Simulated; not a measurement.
Rn2+, 84 electrons, occupied as [Hg] 6p4 (the NIST ground configuration). All-electron calculation, scalar-relativistic Kohn-Sham, r2SCAN, spin-polarised, spherical densities, finite nucleus; open shells are filled with parallel spins first (spin-orbit coupling, left out, can overturn this in heavy ions); meta-GGA in the generalised Kohn-Sham scheme; Fermi nuclear charge, rms radius 5.6915 fm. Program: a radial shooting solver on a logarithmic mesh with Libxc functionals.

Normalised radial functions P(r) = r R(r), r in bohr:

```
   r/bohr * 5d down, o 6p down, + 7s down (the largest magnitude, 1.06, reaches the edge; | marks zero, & curves that meet)
 0.003394                             &+
 0.004674                             &+
 0.006436                             *&
 0.008864                             *&
  0.01221                             *+o
  0.01681                             +*o
  0.02315                            +|* o
  0.03188                            +|  &
   0.0439                           + |  o *
  0.06046                            +|o      *
  0.08326                           o |+        *
   0.1137                        o    | +      *
   0.1566                          o  |+ *
   0.2157                     *     + |  o
   0.2971              *           +  |      o
   0.4091                     *       + o
   0.5634                     o       |    +    *
   0.7759                    o        |  +                      *
    1.068                        +    |o                         *
    1.471                     +       |              o *
    2.026                           + |      *            o
    2.791                             | *      +     o
    3.843                             *     o       +
    5.292                             * o        +
    7.288                             &    +
    10.04                             &+
    13.82                             &
```

5d down: eigenvalue -67.029 eV, 2 radial nodes at r = 0.171, 0.480 bohr, <r> = 1.07 bohr, 90 % of the charge inside 1.58 bohr. 6p down: eigenvalue -24.008 eV, 4 radial nodes at r = 0.0650, 0.186, 0.435, 1.03 bohr, <r> = 2.25 bohr, 90 % of the charge inside 3.25 bohr. 7s down (empty): eigenvalue -10.284 eV, 6 radial nodes at r = 0.0173, 0.0702, 0.180, 0.400, 0.880, 2.12 bohr, <r> = 4.37 bohr, 90 % of the charge inside 6.24 bohr.

Run time: the run behind this needed 0.37 s on one thread (processor not recorded).
